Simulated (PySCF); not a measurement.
# How methods differ on the ionisation energy of At⁺

At⁺ [Xe] 4f14 5d10 6s2 6p4 [6p1/2^2 6p3/2^2, M_J = 2] → At²⁺ [Xe] 4f14 5d10 6s2 6p3 [6p1/2^2 6p3/2^1, M_J = 3/2], as a difference of total energies. Computed with PySCF 2.14 in x2c-SVPall-2c (7s11p7d2f, 89 functions), with the two-component X2C-1e Hamiltonian. Correlated levels: [Kr] 4d10 4f14 frozen; the 22 highest virtual spinors dropped. "Screened" scales the spin-orbit matrix elements by Boettger's factors to mimic the two-electron term; Breit and QED terms are absent.

```
                    method  ionisation energy (eV)
           GHF (spin-free)                  16.599
          GMP2 (spin-free)                  17.115
 GHF (screened spin-orbit)                  16.939
GMP2 (screened spin-orbit)                  17.326
```

Question: How much does correlation contribute at GMP2 (screened spin-orbit)?

Answer: 17.326 − (16.939) = 0.387 eV, measured against GHF (screened spin-orbit).

The spin-free rows relax to the high-spin LS determinant and lack the spin-orbit shift.

Errors of the correlated levels include the incompleteness of this basis and the frozen core.

The labels give the starting determinants; with spin-orbit coupling the two ends relaxed to ⟨J²⟩ = 6.01, ⟨L²⟩ = 3.06, ⟨S²⟩ = 1.84 and ⟨J²⟩ = 3.76, ⟨L²⟩ = 1.49, ⟨S²⟩ = 2.57.

For comparison: 17.88 ± 0.02 eV (semi-empirical (NIST evaluation); NIST Atomic Spectra Database, ionization energies).
